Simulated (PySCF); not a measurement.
## Tl(III) with different ligands

Computed with PySCF 2.14.0, PBE0, def2-SVP on the ligands, density fitting, scalar-relativistic core potentials, no spin-orbit coupling, vacuum. The metal has def2-SVP with ECP60. Each complex is relaxed within the symmetry of a template of the same shape. Distances are means of the shortest metal–ligand contacts, charges and spins Mulliken's; removal energies are rigid, with the ligand's formal charge and no counterpoise, so too large; for an anion taken off a cation in vacuum most of it is the attraction of opposite charges, and multiply charged cations can part far more cheaply with an electron moved from ligand to metal. Ligands: NC cyanide bound by N.

```tsv
complex	point group	M–first ligand (Å)	charge on M (e)	HOMO–LUMO gap (eV)	removal of one first-named ligand (eV)	strongest infrared band, degenerate modes summed (cm⁻¹)	unstable modes (below −25 cm⁻¹)
[Tl(OCH3)4]−	C2v	2.069	1.13	4.62	4.17	–	12
```

(1) Order these by the energy to remove one first-named ligand, lowest first.
A. [TlCl4]−
B. [Tl(NH2)4]−
C. [Tl(NC)4]−
D. [Tl(CN)4]−
E. [TlH4]−

(2) What else do they give?

Members with unstable modes aren't minima as they stand: saddle points kept by symmetry or, where the modes are soft, flat surfaces and noise. One start shape was tried for each, so a minimum needn't be the lowest isomer.

Answers

(1) A (4.46), C (4.62), E (4.67), B (4.79), D (4.91).

(2) 
| complex | point group | M–first ligand (Å) | charge on M (e) | HOMO–LUMO gap (eV) | removal of one first-named ligand (eV) | strongest infrared band, degenerate modes summed (cm⁻¹) | unstable modes (below −25 cm⁻¹) |
| --- | --- | --- | --- | --- | --- | --- | --- |
| [TlH4]− | Td | 1.803 | -0.24 | 8.22 | 4.67 | 1551 | 0 |
| [Tl(NC)4]− | Td | 2.149 | 0.93 | 6.22 | 4.62 | 2212 | 0 |
| [Tl(NH2)4]− | D2d | 2.233 | 0.29 | 5.43 | 4.79 | 649 | 0 (lowest -23 cm⁻¹, within noise) |
| [TlCl4]− | Td | 2.471 | 0.54 | 5.52 | 4.46 | 304 | 0 |
| [Tl(CN)4]− | Td | 2.196 | 0.44 | 8.69 | 4.91 | 358 | 0 |

Time and hardware: 24 timed runs behind this (inputs of 5 to 21 atoms) needed 0.2 s to 9.1 min of wall time each (median 12 s), on 2 to 4 threads of various AMD EPYC, Arm Neoverse and Intel Xeon processors. The hosts were shared with other jobs.
